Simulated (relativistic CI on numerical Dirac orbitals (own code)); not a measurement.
**Electric-dipole lines of Ds⁷²⁺**

Calculated at this level of theory: Dirac-Coulomb-Breit CI, separate exchange-only KLI orbitals for each configuration, QED by a radiative potential, unscaled Slater integrals (own radial code, finite nucleus).

CI space (outside the closed core [Ar] 3d10): 4s²4p⁶4d², 4s²4p⁶4d4f, 4s²4p⁵4d³, 4s²4p⁵4d²4f, 4s4p⁶4d³, 4s4p⁶4d²4f, 4s²4p⁶4f5s, 4s²4p⁶4d5s, 4s²4p⁶4d5p, 4s²4p⁶4d5d, 4s²4p⁵4d²5s, 4s²4p⁶4d5f, 4s²4p⁶5s5p, 4s²4p⁶4d5g, 4s²4p⁶4d6s, 4s4p⁶4d²5s, 4s²4p⁶4f², 4s²4p⁵4f³, 4s4p⁶4f³, 4p⁶4d⁴, 4p⁵4d⁵, 4p⁵4d⁴4f, 4s²4p⁶4f5p, 4s²4p⁵4f²5p, 4s4p⁶4f²5p, 4s²4p⁶5s², 4s²4p⁵4f5s², 4s4p⁶4f5s², 4s²4p⁶5p², 4s²4p⁵4f5p², 4s4p⁶4f5p², 4s4p⁶4d5s², 4s4p⁵4d4f5s², 4p⁶4d4f5s². Double excitations out of closed p, d and f shells are left out; levels of such configurations are missing from the list, as are those of other unlisted configurations, and high levels can miss mixing partners. These lack a partner that the ground configuration has and come out too high: 4s²4p⁵4d²5s, 4s4p⁶4d²5s.

```csv
λ vac (nm),Lower,Upper,A (s⁻¹),E lower (Ry),E upper (Ry)
1.0842,4s²4p⁶4d² ³F2 [1],4s²4p⁵4d³ ³F°2 [368],2.98e+13,0.0000,84.0486
2.2891,4s²4p⁶4d² ³F2 [1],4s²4p⁶4d4f ³G°3 [38],1.00e+13,0.0000,39.8088
2.3213,4s²4p⁶4d² ³F3 [3],4s²4p⁶4d4f ³F°3 [80],4.82e+12,10.6926,49.9486
2.3257,4s²4p⁶4d² ³F3 [3],4s²4p⁶4d4f ³G°4 [79],4.25e+12,10.6926,49.8750
2.3280,4s²4p⁶4d² ³P0 [2],4s²4p⁶4d4f ³D°1 [40],7.51e+12,1.2168,40.3608
2.3337,4s²4p⁶4d² ³P2 [4],4s²4p⁶4d4f ³D°2 [81],5.79e+12,11.2051,50.2530
2.3347,4s²4p⁶4d² ³P1 [6],4s²4p⁶4d4f ³P°1 [82],6.12e+12,11.4242,50.4558
2.3521,4s²4p⁶4d² ³P2 [4],4s²4p⁶4d4f ³F°3 [80],3.80e+12,11.2051,49.9486
2.3698,4s²4p⁶4d² ¹G4 [5],4s²4p⁶4d4f ³G°4 [79],4.33e+12,11.4214,49.8750
2.3779,4s²4p⁶4d² ¹G4 [5],4s²4p⁶4d4f ¹H°5 [78],5.73e+12,11.4214,49.7444
2.3794,4s²4p⁶4d4f ³H°5 [42],4s²4p⁶4f² ¹I6 [317],5.43e+12,40.7950,79.0937
2.3806,4s²4p⁶4d² ³F2 [1],4s²4p⁶4d4f ³F°2 [37],6.29e+12,0.0000,38.2782
2.4039,4s²4p⁵4d³ ¹H°5 [28],4s²4p⁵4d²4f ³H6 [212],4.12e+12,34.2158,72.1239
2.4043,4s²4p⁵4d³ ³H°6 [21],4s²4p⁵4d²4f ³I7 [195],4.47e+12,33.2403,71.1416
2.4071,4s²4p⁵4d³ ³F°3 [12],4s²4p⁵4d²4f ³G4 [122],4.26e+12,22.8911,60.7487
2.4101,4s²4p⁵4d³ ³D°2 [9],4s²4p⁵4d²4f ³F3 [116],3.40e+12,22.2754,60.0857
2.4185,4s²4p⁵4d³ ³G°5 [19],4s²4p⁵4d²4f ³I6 [193],3.40e+12,33.2097,70.8890
2.4583,4s²4p⁶4d4f ³G°3 [38],4s²4p⁶4f² ³H4 [309],7.81e+12,39.8088,76.8779
2.4750,4s²4p⁶4d² ³F4 [7],4s²4p⁵4d³ ³D°3 [107],5.18e+12,21.7944,58.6132
2.4859,4s²4p⁶4d² ¹G4 [5],4s²4p⁵4d³ ¹F°3 [77],5.32e+12,11.4214,48.0794
2.4869,4s²4p⁶4d² ³F3 [3],4s²4p⁵4d³ ³D°2 [75],4.47e+12,10.6926,47.3353
2.4997,4s²4p⁶4d² ³P2 [4],4s²4p⁵4d³ ³S°1 [76],4.14e+12,11.2051,47.6601
2.5140,4s²4p⁶4d² ³F4 [7],4s²4p⁵4d³ ³F°4 [101],5.99e+12,21.7944,58.0426
2.5177,4s²4p⁶4d² ³F2 [1],4s²4p⁵4d³ ³D°1 [35],4.20e+12,0.0000,36.1938
2.5217,4s²4p⁶4d4f ³H°4 [36],4s²4p⁵4d²4f ³I5 [217],5.55e+12,36.3541,72.4906
2.5654,4s²4p⁶4d² ¹G4 [5],4s²4p⁵4d³ ³F°4 [74],2.64e+12,11.4214,46.9427
2.5699,4s²4p⁶4d² ³F3 [3],4s²4p⁵4d³ ³F°3 [67],2.00e+12,10.6926,46.1517
2.5871,4s²4p⁶4d² ¹D2 [8],4s²4p⁵4d³ ³P°2 [97],4.01e+12,22.2372,57.4608
2.6856,4s²4p⁶4d² ³F4 [7],4s²4p⁵4d³ ³G°5 [93],2.30e+12,21.7944,55.7265
3.0067,4s²4p⁶4d² ³F4 [7],4s²4p⁶4d4f ³G°5 [87],9.87e+11,21.7944,52.1021
```

Terms are leading LS components. Brackets give the number of a level in order of energy, since labels repeat. The list gives strong lines, with weight on those to low levels, without lines whose two gauges differ by over a factor of 2.5, among the lowest 400 of 4684 levels, so that lines to higher ones, which can be the strongest, are missing. Levels whose partners in the same complex of configurations lie outside the list can be far off, and so can their lines. Rates are taken at the computed energies, electric ones in the length gauge.

At this charge energies of transitions that change n are usually good to better than 1 %, and those within a shell (Δn = 0) to a few per cent.

LS names give the leading component of a level, which can be under half, so a name can repeat, a term be missing and a line seem to break the LS rules.

Time and hardware: the calculation behind this took 8.6 s of wall time on one thread of Intel Xeon Platinum 8488C (Sapphire Rapids). The host was shared with other jobs, which can slow a run.
